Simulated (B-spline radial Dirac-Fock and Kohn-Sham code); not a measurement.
# Electron momentum distribution of Fm¹⁵⁺: Compton profiles

System: Fm¹⁵⁺, configuration [Xe] 4f14 5d10 5f5 6s2.

Method: the impulse approximation on Dirac-Fock densities. Computed with a radial atomic solver. pz is in atomic units of momentum; subshell profiles are per electron, for a selection of subshells; open shells are spread over both j values by their weights.

| pz | J total | J 2p1/2 | J 3d5/2 | J 4d3/2 | J 6s1/2 |
| --- | --- | --- | --- | --- | --- |
| 0 | 5.996 | 0.0111 | 0.0227 | 0.0514 | 0.358 |
| 0.14 | 5.984 | 0.0111 | 0.0227 | 0.0514 | 0.353 |
| 0.19 | 5.974 | 0.0111 | 0.0227 | 0.0514 | 0.348 |
| 0.27 | 5.951 | 0.0111 | 0.0227 | 0.0514 | 0.339 |
| 0.37 | 5.913 | 0.0111 | 0.0227 | 0.0514 | 0.323 |
| 0.52 | 5.838 | 0.0111 | 0.0227 | 0.0514 | 0.292 |
| 0.72 | 5.714 | 0.0111 | 0.0227 | 0.0514 | 0.243 |
| 1 | 5.520 | 0.0111 | 0.0227 | 0.0514 | 0.171 |
| 1.4 | 5.251 | 0.0111 | 0.0227 | 0.0514 | 0.0931 |
| 1.9 | 4.949 | 0.0111 | 0.0227 | 0.0513 | 0.0521 |
| 2.7 | 4.386 | 0.0111 | 0.0227 | 0.0511 | 0.0466 |
| 3.7 | 3.473 | 0.0111 | 0.0227 | 0.0503 | 0.0265 |
| 5.2 | 2.432 | 0.0111 | 0.0227 | 0.0463 | 0.00737 |
| 7.2 | 1.790 | 0.0111 | 0.0225 | 0.0352 | 0.00582 |
| 10 | 1.209 | 0.0110 | 0.0216 | 0.0170 | 0.00135 |
| 14 | 0.6940 | 0.0108 | 0.0185 | 0.00418 | 0.000853 |
| 19 | 0.3924 | 0.0102 | 0.0129 | 0.00217 | 0.000279 |
| 27 | 0.1864 | 0.00860 | 0.00549 | 0.00169 | 8.52e-05 |
| 37 | 0.08750 | 0.00617 | 0.00155 | 0.000634 | 5.27e-05 |
| 52 | 0.03543 | 0.00323 | 0.000236 | 0.000113 | 8.04e-06 |

J(0) = 5.996. The 6s1/2 subshell gives the largest part, 12 %.

Mean momentum ⟨p⟩ by subshell (a.u.): 1s1/2 132, 2s1/2 46.8, 2p1/2 60.3, 2p3/2 45.6, 3s1/2 22.8, 3p1/2 27.1, 3p3/2 22.7, 3d3/2 27.3, 3d5/2 26.0, 4s1/2 12.3, 4p1/2 13.8, 4p3/2 12.1, 4d3/2 13.6, 4d5/2 13.1, 4f5/2 14.5, 4f7/2 14.3, 5s1/2 6.44, 5p1/2 6.95, 5p3/2 6.15, 5d3/2 6.49, 5d5/2 6.26, 5f5/2 6.03, 5f7/2 5.94, 6s1/2 3.53.
